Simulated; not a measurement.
The numbers below are computed, except where a source is named.
Kinetic energies: the exact non-interacting value of the Kohn-Sham orbitals and orbital-free approximations, in hartree. Species: Nb31+ [Ne]; H 1s1; Sr [Kr] 5s2. Code: a radial shooting solver on a logarithmic mesh with Libxc functionals. Model: non-relativistic Kohn-Sham, exchange-only B88, spin-polarised, spherical densities, point nucleus. Every spin shell is full or empty, so the densities are truly spherical. Functionals are evaluated on that one density, not self-consistently.

| functional | Nb31+ | H | Sr |
|---|---|---|---|
| exact | 3017.78 | 0.497914 | 3131.58 |
| Thomas-Fermi | 2832.7 | 0.45222 | 2951.1 |
| TF + vW | 4536.8 | 0.95013 | 4376.5 |
| APBEK | 3043.4 | 0.50482 | 3135.6 |
| revAPBEK | 3053.0 | 0.50926 | 3142.1 |
| Thakkar | 3030.9 | 0.50661 | 3116.4 |
| Pearson | 2993.7 | 0.48277 | 3099.5 |
| LKT | 3894.5 | 0.80384 | 3799.5 |
| PG1 | 3735.1 | 0.76670 | 3658.6 |
| DePristo-Kress | 3042.4 | 0.50714 | 3129.5 |
| Ernzerhof | 3046.2 | 0.52553 | 3119.8 |

Run times: 3 timed runs behind this needed 0.04 to 0.23 s of wall time each, on one thread (processor not recorded).
